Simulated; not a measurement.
Polarisability of the einsteinium ion Es+, [Rn] 5f11 7s1, at imaginary frequency. Method: scalar-relativistic Kohn-Sham, exchange-only LDA, spin-polarised, spherical densities, finite nucleus; open shells are filled with parallel spins first (spin-orbit coupling, left out, can overturn this in heavy ions); Fermi nuclear charge, rms radius 5.85 fm (estimated from 0.836 A^(1/3) + 0.57 fm); computed with a radial shooting solver on a logarithmic mesh with Libxc functionals. Response by self-consistent Sternheimer equations with the Hartree and adiabatic exchange-only LDA kernel, the relativistic mass of each level held fixed and spin-orbit coupling left out.

w (hartree)  alpha1(iw) (bohr^3)
0.00266                    51.19
0.0143                     50.88
0.0360                     49.26
0.0697                     44.76
0.118                      36.79
0.186                      27.30
0.280                      19.09
0.413                      13.28
0.605                      9.418
0.892                      6.672
1.35                       4.500
2.12                       2.734
3.59                       1.402
6.94                      0.5384
17.5                      0.1200

Static values: alpha1 = 51.20 bohr^3 (7.587 angstrom^3; uncoupled 86.21). C6 = 453.1, triple-dipole C9 = 15250 atomic units. One-pole (London) frequency 4 C6 / (3 alpha1^2) = 0.230 hartree, against 0.329 for minus the highest occupied eigenvalue.

Timing: the calculation behind this took 4.4 s on one thread (processor not recorded).
